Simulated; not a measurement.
Values are calculated unless marked as measured or tabulated.
Sb4+, configuration [Kr] 4d10 5s1. Level of theory: scalar-relativistic Kohn-Sham, r2SCAN, spin-polarised, spherical densities, finite nucleus; open shells are filled with parallel spins first (spin-orbit coupling, left out, can overturn this in heavy ions); meta-GGA in the generalised Kohn-Sham scheme; Fermi nuclear charge, rms radius 4.6802 fm (a radial shooting solver on a logarithmic mesh with Libxc functionals).

Radial electron density D(r) = 4 pi r^2 rho(r):

| r (bohr) | D(r) (e/bohr) | spin D(r) |
|---|---|---|
| 0.002278 | 6.826 | 0.00216 |
| 0.003014 | 10.65 | 0.00335 |
| 0.004019 | 16.40 | 0.00510 |
| 0.005318 | 24.15 | 0.00738 |
| 0.007037 | 34.08 | 0.0101 |
| 0.00931 | 45.50 | 0.0128 |
| 0.01232 | 56.54 | 0.0144 |
| 0.0163 | 64.21 | 0.0135 |
| 0.02157 | 65.73 | 0.00903 |
| 0.02853 | 61.40 | 0.00245 |
| 0.03776 | 57.15 | -0.0000631 |
| 0.05036 | 61.94 | 0.0101 |
| 0.06663 | 76.06 | 0.0292 |
| 0.08816 | 84.81 | 0.0322 |
| 0.1166 | 74.87 | 0.00156 |
| 0.1543 | 60.03 | -0.0141 |
| 0.2042 | 63.66 | 0.0395 |
| 0.2702 | 69.76 | 0.0639 |
| 0.3575 | 49.44 | 0.00223 |
| 0.473 | 24.72 | 0.0640 |
| 0.6309 | 23.07 | 0.148 |
| 0.8347 | 24.37 | -0.0355 |
| 1.104 | 14.95 | 0.0670 |
| 1.461 | 5.759 | 0.597 |
| 1.934 | 1.758 | 0.726 |
| 2.558 | 0.4487 | 0.342 |
| 3.385 | 0.06493 | 0.0604 |
| 4.479 | 0.003387 | 0.00333 |

D(r) has 4 maxima, at r = 0.0199, 0.0882, 0.258, 0.758 bohr, and minima at 0.0390, 0.169, 0.551 bohr, inside which lie 1.99, 11.19, 29.00 electrons.

The calculation behind this took 0.29 s of wall time on one thread (processor not recorded).
